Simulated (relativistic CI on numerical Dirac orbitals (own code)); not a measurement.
Line list: Electric-dipole lines, Fr71+

Method of calculation: Dirac-Coulomb-Breit CI, orbitals from a KLI potential per configuration, model QED (radiative potential, 1s self-energy scaled to tabulated hydrogen-like ionisation energies), unscaled Slater integrals (own radial code, finite nucleus).

Configurations in the expansion (outside the closed core [Ne]): 3s²3p⁴, 3s²3p³3d, 3s3p⁵, 3p⁶, 3s3p⁴3d, 3s3p³3d², 3p⁵3d, 3s²3p²3d4p, 3s²3p³4s, 3s3p³3d4s, 3p⁵4s, 3s²3p³4p, 3s²3p²3d², 3s²3p3d³, 3s3p²3d³, 3s²3p3d²4s, 3s²3p3d²4p, 3p⁴3d², 3p³3d³, 3p³3d²4s, 3p³3d²4p. Double excitations out of closed p, d and f shells are left out; levels of such configurations are missing from the list, as are those of other unlisted configurations, and high levels can miss mixing partners.

```tsv
λ vac (nm)	Lower	Upper	A (s⁻¹)	log gf	S velocity/length
1.0794	3s²3p²3d² ³F2 [11]	3s²3p3d³ ³D°1 [129]	2.08e+13	0.04	0.92
1.0892	3s²3p³3d ³D°2 [3]	3s²3p²3d² ³D1 [63]	1.75e+13	-0.03	0.97
1.0909	3s²3p⁴ ³P2 [1]	3s²3p³3d ³D°1 [33]	8.25e+12	-0.36	1.01
1.0922	3s²3p²3d² ¹G4 [17]	3s²3p3d³ ¹F°3 [189]	2.05e+13	0.41	0.89
1.0960	3s²3p²3d² ³F3 [14]	3s²3p3d³ ³D°2 [182]	1.95e+13	0.25	0.91
1.0968	3s²3p³3d ³F°3 [5]	3s²3p²3d² ³D2 [64]	1.97e+13	0.25	0.92
1.0988	3s²3p³3d ³D°3 [9]	3s²3p²3d² ³P2 [113]	2.11e+13	0.28	0.93
1.0988	3s²3p³3d ³F°4 [7]	3s²3p²3d² ³D3 [105]	2.04e+13	0.41	0.92
1.0995	3s²3p²3d² ¹G4 [17]	3s²3p3d³ ³F°4 [185]	2.09e+13	0.53	0.96
1.1021	3s²3p³3d ³F°3 [5]	3s²3p²3d² ³F3 [62]	2.52e+13	0.51	1.00
1.1035	3s²3p³3d ³D°2 [3]	3s²3p²3d² ³F2 [61]	1.13e+13	0.01	0.97
1.1044	3s²3p³3d ³D°2 [8]	3s²3p²3d² ³P1 [107]	2.15e+13	0.07	0.96
1.1058	3s²3p³3d ³D°1 [10]	3s²3p²3d² ¹D2 [116]	1.70e+13	0.19	1.04
1.1061	3s²3p⁴ ³P2 [1]	3s²3p³3d ³S°1 [32]	1.60e+13	-0.06	0.99
1.1100	3s²3p³3d ³D°3 [9]	3s²3p²3d² ³F3 [109]	1.53e+13	0.30	1.00
1.1105	3s²3p³3d ³D°3 [9]	3s²3p²3d² ³F4 [108]	1.37e+13	0.36	1.06
1.1123	3s²3p³3d ³D°2 [8]	3s²3p²3d² ¹D2 [104]	1.36e+13	0.10	0.99
1.1125	3s²3p³3d ³F°4 [7]	3s²3p²3d² ³F4 [98]	1.94e+13	0.51	1.01
1.1135	3s²3p³3d ³D°2 [8]	3s²3p²3d² ³F3 [102]	1.17e+13	0.18	1.05
1.1147	3s²3p⁴ ³P2 [1]	3s²3p³3d ³D°2 [31]	1.65e+13	0.19	1.02
1.1151	3s²3p⁴ ¹S0 [2]	3s²3p³3d ³D°1 [33]	1.53e+13	-0.07	1.03
1.1195	3s²3p³3d ³F°4 [7]	3s²3p²3d² ³G5 [94]	8.01e+12	0.22	1.08
1.1249	3s²3p²3d² ³F2 [11]	3s²3p3d³ ³F°2 [120]	1.68e+13	0.20	0.98
1.1260	3s²3p⁴ ³P2 [1]	3s²3p³3d ³D°3 [30]	1.07e+13	0.15	1.04
1.1468	3s²3p³3d ³D°2 [3]	3s3p⁴3d ³D2 [59]	7.46e+12	-0.13	1.01
1.1567	3s²3p³3d ³D°2 [3]	3s²3p²3d² ⁵G3 [56]	6.43e+12	-0.04	1.07
1.1588	3s²3p³3d ³D°1 [4]	3s3p⁴3d ³D2 [59]	7.33e+12	-0.13	1.05
1.1602	3s²3p²3d² ¹G4 [17]	3s²3p3d³ ³I°5 [173]	7.90e+12	0.24	1.08
1.1852	3s²3p²3d² ³F2 [11]	3s3p³3d² ³G°3 [117]	1.11e+13	0.21	1.08
2.4980	3s²3p⁴ ³P2 [1]	3s²3p³3d ³D°3 [9]	1.19e+12	-0.11	1.08
```

Terms are leading LS components. Brackets give the number of a level in order of energy, since labels repeat. The list gives strong lines, with weight on those to low levels, among the lowest 200 of 3382 levels, so that lines to higher ones, which can be the strongest, are missing. Levels whose partners in the same complex of configurations lie outside the list can be far off, and so can their lines. Rates are taken at the computed energies, electric ones in the length gauge. A velocity-to-length ratio far from 1 marks an uncertain rate.

At this charge energies of transitions that change n are usually good to better than 1 %, and those within a shell (Δn = 0) to a few per cent.

LS names give the leading component of a level, which can be under half, so a name can repeat, a term be missing and a line seem to break the LS rules.

The run behind this needed 1.9 s of wall time on one thread of Arm Neoverse V2. The host was shared with other jobs.
